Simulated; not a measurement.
Nudged elastic band run: BClH4NO

input.yaml

```yaml
crystal:
  periodic: [false, false, false]
  atoms:
    - { symbol: B, position_ang: [0.345446, -0.061887, -0.190164] }
    - { symbol: H, position_ang: [0.873799, -0.319052, 0.86548] }
    - { symbol: Cl, position_ang: [1.386477, 0.097409, -1.627298] }
    - { symbol: "N", position_ang: [-1.025939, 0.105333, -0.271582] }
    - { symbol: H, position_ang: [-1.609395, 0.010366, 0.557798] }
    - { symbol: H, position_ang: [-1.514402, 0.321374, -1.133621] }
    - { symbol: O, position_ang: [-1.640509, -0.420516, 2.636927] }
    - { symbol: H, position_ang: [-0.663976, -0.534129, 2.654561] }
magnetization:
  spin_polarized: true
  initial_magnetization: 1
basis:
  gaussian: { orbitals: def2-SVP }
hamiltonian:
  xc: b3lyp
neb:
  order_check: false
  images: 7
  f_tol: 0.03
  max_iterations: 60
  final_atoms:
    - { symbol: B, position_ang: [0.43265253, -0.16626485, -0.64032389] }
    - { symbol: H, position_ang: [-0.21296338, 0.29536964, 2.55488359] }
    - { symbol: Cl, position_ang: [1.25967214, -0.14035578, -2.19909521] }
    - { symbol: "N", position_ang: [-0.89260142, 0.13354987, -0.41985044] }
    - { symbol: H, position_ang: [-1.27560635, 0.08977011, 0.52785359] }
    - { symbol: H, position_ang: [-1.54282875, 0.40680054, -1.15449631] }
    - { symbol: O, position_ang: [-0.99642856, -0.26609966, 2.45806291] }
    - { symbol: H, position_ang: [-0.62039522, -1.15387187, 2.36506677] }
  initial_path:
    images:
      - { positions_ang: [[0.345446, -0.061887, -0.190164], [0.873799, -0.319052, 0.86548], [1.386477, 0.097409, -1.627298], [-1.025939, 0.105333, -0.271582], [-1.609395, 0.010366, 0.557798], [-1.514402, 0.321374, -1.133621], [-1.640509, -0.420516, 2.636927], [-0.663976, -0.534129, 2.654561]] }
      - { positions_ang: [[0.25819236, -0.05738733, -0.14552928], [0.66417566, -0.26058296, 1.00592445], [1.43249742, 0.02213329, -1.46783867], [-1.10874222, 0.11242987, -0.3900767], [-1.73547821, -0.14278708, 0.25645804], [-1.51737449, 0.48881887, -1.18658472], [-1.21271416, -0.34607101, 2.66175565], [-0.62905537, -0.61765565, 2.75799223]] }
      - { positions_ang: [[0.17093873, -0.05288766, -0.10089457], [0.45455232, -0.20211393, 1.14636891], [1.47851784, -0.05314242, -1.30837934], [-1.19154543, 0.11952675, -0.50857141], [-1.86156141, -0.29594016, -0.04488193], [-1.52034698, 0.65626373, -1.23954843], [-0.78491933, -0.27162601, 2.6865843], [-0.59413473, -0.7011823, 2.86142346]] }
      - { positions_ang: [[0.08368509, -0.048388, -0.05625985], [0.24492898, -0.14364489, 1.28681336], [1.52453826, -0.12841813, -1.14892001], [-1.27434865, 0.12662362, -0.62706611], [-1.98764462, -0.44909324, -0.34622189], [-1.52331947, 0.8237086, -1.29251215], [-0.35712449, -0.19718102, 2.71141295], [-0.5592141, -0.78470895, 2.96485469]] }
      - { positions_ang: [[-0.00356854, -0.04388833, -0.01162514], [0.03530564, -0.08517585, 1.42725781], [1.57055868, -0.20369384, -0.98946067], [-1.35715187, 0.1337205, -0.74556081], [-2.11372783, -0.60224632, -0.64756185], [-1.52629196, 0.99115346, -1.34547586], [0.07067035, -0.12273603, 2.73624161], [-0.52429346, -0.8682356, 3.06828592]] }
      - { positions_ang: [[0.10548673, -0.07448246, -0.16879983], [-0.02676162, 0.00996052, 1.70916426], [1.49283704, -0.18785932, -1.29186931], [-1.24101426, 0.13367784, -0.66413322], [-1.90419746, -0.42924221, -0.35370799], [-1.53042616, 0.84506523, -1.29773097], [-0.19610438, -0.15857694, 2.66669693], [-0.5483189, -0.93964467, 2.89248113]] }
      - { positions_ang: [[0.21454199, -0.10507659, -0.32597451], [-0.08882887, 0.10509689, 1.9910707], [1.41511541, -0.17202481, -1.59427794], [-1.12487664, 0.13363519, -0.58270562], [-1.69466709, -0.2562381, -0.05985413], [-1.53456035, 0.698977, -1.24998609], [-0.4628791, -0.19441784, 2.59715226], [-0.57234434, -1.01105374, 2.71667634]] }
      - { positions_ang: [[0.32359726, -0.13567072, -0.4831492], [-0.15089613, 0.20023327, 2.27297715], [1.33739377, -0.15619029, -1.89668658], [-1.00873903, 0.13359253, -0.50127803], [-1.48513672, -0.083234, 0.23399973], [-1.53869455, 0.55288877, -1.2022412], [-0.72965383, -0.23025875, 2.52760758], [-0.59636978, -1.0824628, 2.54087155]] }
      - { positions_ang: [[0.43265253, -0.16626485, -0.64032389], [-0.21296338, 0.29536964, 2.55488359], [1.25967214, -0.14035578, -2.19909521], [-0.89260142, 0.13354987, -0.41985044], [-1.27560635, 0.08977011, 0.52785359], [-1.54282875, 0.40680054, -1.15449631], [-0.99642856, -0.26609966, 2.45806291], [-0.62039522, -1.15387187, 2.36506677]] }
```

Command:

```bash
$ dft run input.yaml --threads 2 --pin off --max-ram 3072MiB --backend cpu --events-out ev --progress --plain --runs-dir out
```

Output, in part (warnings, iteration lines, the closing report on the highest movable image, with atoms numbered from 0):

```
NEB end point (image 0): max|allowed force component| = 2.319e-2 eV/Å (the criterion of neb.relax_end_points is 1.000e-2)
NEB end point (image 8): max|allowed force component| = 1.006e-2 eV/Å (the criterion of neb.relax_end_points is 1.000e-2)
NEB iter   1: max|band force component| = 1.472e2 eV/Å  barrier→ = 22.7363 eV  barrier← = 23.2577 eV  Δτ_max = 0.2000 Å  (561 SCF iters)
NEB iter   2: max|band force component| = 4.757e1 eV/Å  barrier→ = 6.6782 eV  barrier← = 7.1996 eV  Δτ_max = 0.2000 Å  (334 SCF iters)
NEB iter   3: max|band force component| = 3.028e1 eV/Å  barrier→ = 3.1656 eV  barrier← = 3.6870 eV  Δτ_max = 0.1997 Å  (344 SCF iters)
NEB iter   4: max|band force component| = 1.250e1 eV/Å  barrier→ = 1.0240 eV  barrier← = 1.5454 eV  Δτ_max = 0.1906 Å  (303 SCF iters)
NEB iter   5: max|band force component| = 4.820e0 eV/Å  barrier→ = 0.4723 eV  barrier← = 0.9937 eV  Δτ_max = 0.1983 Å  (325 SCF iters)
NEB iter   6: max|band force component| = 2.914e0 eV/Å  barrier→ = 0.5515 eV  barrier← = 1.0729 eV  Δτ_max = 0.1023 Å  (332 SCF iters)
NEB iter   7: max|band force component| = 1.905e0 eV/Å  barrier→ = 0.3117 eV  barrier← = 0.8331 eV  Δτ_max = 0.1010 Å  (364 SCF iters)
NEB iter   8: max|band force component| = 2.638e0 eV/Å  barrier→ = 0.3537 eV  barrier← = 0.8751 eV  Δτ_max = 0.0509 Å  (283 SCF iters)
NEB iter   9: max|band force component| = 1.038e0 eV/Å  barrier→ = 0.1626 eV  barrier← = 0.6840 eV  Δτ_max = 0.1017 Å  (361 SCF iters)
NEB iter  10: max|band force component| = 1.189e0 eV/Å  barrier→ = 0.1214 eV  barrier← = 0.6428 eV  Δτ_max = 0.0502 Å  (324 SCF iters)
NEB iter  11: max|band force component| = 5.815e-1 eV/Å  barrier→ = 0.1075 eV  barrier← = 0.6289 eV  Δτ_max = 0.1005 Å  (292 SCF iters)
NEB iter  12: max|band force component| = 6.134e-1 eV/Å  barrier→ = 0.0891 eV  barrier← = 0.6105 eV  Δτ_max = 0.2000 Å  (357 SCF iters)
NEB iter  13: max|band force component| = 6.325e-1 eV/Å  barrier→ = 0.0766 eV  barrier← = 0.5980 eV  Δτ_max = 0.1991 Å  (325 SCF iters)
NEB iter  14: max|band force component| = 8.724e-1 eV/Å  barrier→ = 0.1296 eV  barrier← = 0.6510 eV  Δτ_max = 0.0868 Å  (391 SCF iters)
NEB iter  15: max|band force component| = 5.166e-1 eV/Å  barrier→ = 0.1849 eV  barrier← = 0.7063 eV  Δτ_max = 0.0997 Å  (341 SCF iters)
NEB iter  16: max|band force component| = 8.148e-1 eV/Å  barrier→ = 0.1170 eV  barrier← = 0.6384 eV  CI = image 4  Δτ_max = 0.1002 Å  (303 SCF iters)
NEB iter  17: max|band force component| = 5.155e-1 eV/Å  barrier→ = 0.1175 eV  barrier← = 0.6389 eV  CI = image 4  Δτ_max = 0.0838 Å  (313 SCF iters)
NEB iter  18: max|band force component| = 2.281e-1 eV/Å  barrier→ = 0.1243 eV  barrier← = 0.6457 eV  CI = image 4  Δτ_max = 0.0422 Å  (350 SCF iters)
NEB iter  19: max|band force component| = 1.782e-1 eV/Å  barrier→ = 0.1140 eV  barrier← = 0.6354 eV  CI = image 4  Δτ_max = 0.0553 Å  (378 SCF iters)
NEB iter  20: max|band force component| = 1.691e-1 eV/Å  barrier→ = 0.1038 eV  barrier← = 0.6251 eV  CI = image 4  Δτ_max = 0.0573 Å  (340 SCF iters)
NEB iter  21: max|band force component| = 1.607e-1 eV/Å  barrier→ = 0.1015 eV  barrier← = 0.6229 eV  CI = image 4  Δτ_max = 0.0558 Å  (334 SCF iters)
NEB iter  22: max|band force component| = 1.020e-1 eV/Å  barrier→ = 0.0996 eV  barrier← = 0.6210 eV  CI = image 4  Δτ_max = 0.0350 Å  (369 SCF iters)
NEB iter  23: max|band force component| = 6.324e-2 eV/Å  barrier→ = 0.0986 eV  barrier← = 0.6200 eV  CI = image 4  Δτ_max = 0.0193 Å  (321 SCF iters)
NEB iter  24: max|band force component| = 4.553e-2 eV/Å  barrier→ = 0.0983 eV  barrier← = 0.6197 eV  CI = image 4  Δτ_max = 0.0202 Å  (343 SCF iters)
NEB iter  25: max|band force component| = 2.719e-2 eV/Å  barrier→ = 0.0980 eV  barrier← = 0.6194 eV  CI = image 4  Δτ_max = 0.0000 Å  (696 SCF iters)
Total energy: -16794.34333418 eV, -617.1807339163 hartree
Atom 0 at     0.039689     0.073776     0.036828 Å, force     0.009440    -0.003413    -0.018146 eV/Å
Atom 1 at     0.100165     0.103184     1.326236 Å, force    -0.000938     0.005359     0.012007 eV/Å
Atom 2 at     1.527779    -0.074026    -0.907360 Å, force    -0.006355    -0.001151     0.003056 eV/Å
Atom 3 at    -1.218319     0.166191    -0.523894 Å, force    -0.027924     0.001521     0.008581 eV/Å
Atom 4 at    -2.038997     0.227512     0.069548 Å, force     0.004830     0.000686     0.003533 eV/Å
Atom 5 at    -1.404412     0.181193    -1.521052 Å, force     0.018852    -0.001070    -0.005368 eV/Å
Atom 6 at    -0.606391    -0.285319     2.499300 Å, force     0.000212    -0.003536    -0.001330 eV/Å
Atom 7 at    -0.248014    -1.193614     2.512495 Å, force     0.001882     0.001603    -0.002333 eV/Å
Dipole moment:    -0.343333    -0.180184    -0.365401 e Å
```

It converged. A vibrational analysis at the climbing image gives one clearly imaginary mode, 421i cm⁻¹: a first-order saddle point.

Final band (atoms are numbered from 1 in the order of the input):

```csv
image,path coordinate (Å),energy (kcal/mol),B1–H2 (Å),H2–O7 (Å)
0,0.00,0.0,1.21,3.08
1,0.59,0.6,1.21,2.82
2,1.17,1.3,1.21,2.26
3,1.76,1.6,1.22,1.87
4,2.35,2.3,1.29,1.42
5,2.98,-8.7,1.98,0.99
6,3.61,-10.7,2.31,0.98
7,4.24,-11.8,2.72,0.97
8,4.87,-12.0,3.29,0.97
```

The run took 9.6 min on 2 threads of Arm Neoverse V1 (shared host), peak memory 0.23 GiB.
